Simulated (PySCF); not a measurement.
HfO, singlet, geometry from GFN2-xTB (such geometries of metal compounds can be far from the true shape) (core potentials on Hf).

The PySCF input:
```python
from pyscf import gto, scf, dft

mol = gto.M(
    atom='''
Hf   -0.000000   -0.000000   -0.173062
O     0.000000    0.000000    1.557555
''',
    basis='def2-svp',
    ecp={'Hf': 'def2-svp'},
    charge=0,
    spin=0,
    verbose=4,
)

mf = dft.RKS(mol)
mf.xc = 'm062x'
mf.kernel()
```

Problem. What nuclear repulsion energy does M062X/def2-SVP (PySCF) give?

Solution. 29.3543 Eh

Problem. What HOMO energy does M062X/def2-SVP give?

Solution. -6.33 eV

Problem. Give the number of basis functions at the level M062X/def2-SVP.

Solution. 46

Problem. Estimate the HOMO-LUMO gap that M062X/def2-SVP returns for this input.

Solution. 5.17 eV
